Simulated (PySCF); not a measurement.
Isomers of CH8ClO2Si3 (doublet state), one GFN2-xTB conformer each. Single-point energies are computed at B3LYP/pcH-1 (PySCF, gas phase, no added dispersion term), electronic only. GFN2-xTB treats the open shell by occupation alone, and not every SCF solution was tested for stability.

Question: Rank them by B3LYP/pcH-1 energy, lowest first (kcal/mol).
A. `[SiH2:1][CH2:2][O:3][SiH2:4][O:5][SiH2:6][Cl:7]` (doublet state) with H–Si1–C2–O3 75° and -55°, Si1–C2–O3–Si4 -80°, C2–O3–Si4–O5 179°, O3–Si4–O5–Si6 -40°, Si4–O5–Si6–Cl7 -54°
B. `[SiH3:1][O:2][SiH:3][O:4][CH2:5][SiH2:6][Cl:7]` (doublet state) with Si1–O2–Si3–O4 179°, O2–Si3–O4–C5 -50°, Si3–O4–C5–Si6 44°, O4–C5–Si6–Cl7 170°
C. `[CH3:1][Si@H:2]([O:3][SiH2:4])[O:5][SiH2:6][Cl:7]` (doublet state) with C1–Si2–O3–Si4 -77°, Si2–O3–Si4–H 157° and 32°, C1–Si2–O5–Si6 117°, Si2–O5–Si6–Cl7 -32°
D. `[SiH3:1][O:2][CH:3][SiH2:4][O:5][SiH2:6][Cl:7]` (doublet state) with Si1–O2–C3–Si4 4°, O2–C3–Si4–O5 179°, C3–Si4–O5–Si6 50°, Si4–O5–Si6–Cl7 -25°

Answer: C (0.0), A (51.8), B (55.9), D (57.9).

Neighbours under 5.0 kcal/mol apart ([SiH2]CO[SiH2]O[SiH2]Cl and [SiH3]O[SiH]OC[SiH2]Cl; [SiH3]O[SiH]OC[SiH2]Cl and [SiH3]O[CH][SiH2]O[SiH2]Cl) can change places with a better method, another conformer or zero-point energy. GFN2-xTB itself gives, in the same order: 0.0, 35.9, 41.3, 34.1. Both levels put the same isomer lowest; measured from each level's own lowest isomer, the values differ by up to 23.8 kcal/mol ([SiH3]O[CH][SiH2]O[SiH2]Cl: 34.1 against 57.9).

Time and hardware: 4 timed runs behind this (inputs of 15 atoms) took 1.8 to 4.3 min of wall time each, on one thread of various Arm Neoverse and Intel Xeon processors. The hosts were shared with other jobs.
